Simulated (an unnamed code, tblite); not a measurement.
Cost and result up the ladder for NiI2(NCMe)2 (C₄H₆I₂N₂Ni) (15 atoms). Charge 0, multiplicity 3. Geometry: r2SCAN-D4/def2-SVP.

Cartesian coordinates in Å:
```
Ni -0.542 -1.204 1.026
I 1.250 -2.925 1.488
I -2.949 -0.862 1.719
N -0.608 -1.131 -0.909
C -0.730 -1.255 -2.054
C -0.891 -1.431 -3.480
H -1.771 -2.062 -3.677
H 0.000 -1.920 -3.903
H -1.035 -0.457 -3.970
N 0.311 0.474 1.478
C 0.805 1.426 1.916
C 1.419 2.608 2.480
H 1.990 2.335 3.381
H 0.645 3.340 2.755
H 2.104 3.064 1.750
```

The unnamed code on 2 threads of AMD EPYC 7R13 on a shared host and a share (18 GiB) of an NVIDIA H100 80GB HBM3; xTB runs through tblite. Times are rough, summed over both states, and most runs start from the orbitals of an earlier one. No level here is sound enough to serve as a yardstick. The other state is a singlet at its own geometry.

In the def2 sets I takes a core potential; there is no spin–orbit coupling. The xTB rows come from tblite. Correlated methods freeze 19 core orbitals; core or outer-core shells of Ni, I are correlated, in sets that lack core-valence functions.

Run but left out: HF/STO-3G (triplet: ⟨S²⟩ 3.02, where a pure state has 2.00).

Correlated methods converge slowly with the basis.

xTB has no spin-polarisation term.

| level | functions | wall time | singlet − triplet (eV) | remarks |
| --- | --- | --- | --- | --- |
| GFN2-xTB | 57 | – | -0.78 | – |
| GFN1-xTB | 63 | – | -0.69 | – |
| PBE-D4/def2-TZVP (with forces) | 367 | 12 s | -0.50 | restricted singlet, untested (singlet) |
| r2SCAN-D4/def2-TZVP | 367 | 15 s | 0.01 | restricted singlet, untested (singlet) |
| RPA@PBE/def2-TZVP | 367 | 18 s | -0.01 | restricted singlet, untested (singlet) |
| BHLYP-D4/def2-TZVP (with forces) | 367 | 19 s | 1.10 | restricted singlet, untested (singlet) |
| CAM-B3LYP-D4/def2-TZVP | 367 | 19 s | 0.17 | restricted singlet, untested (singlet) |
| B97M-V/def2-TZVP | 367 | 21 s | 0.11 | restricted singlet, untested (singlet) |
| PBE0-D4/def2-TZVP | 367 | 26 s | 0.20 | restricted singlet, untested (singlet) |
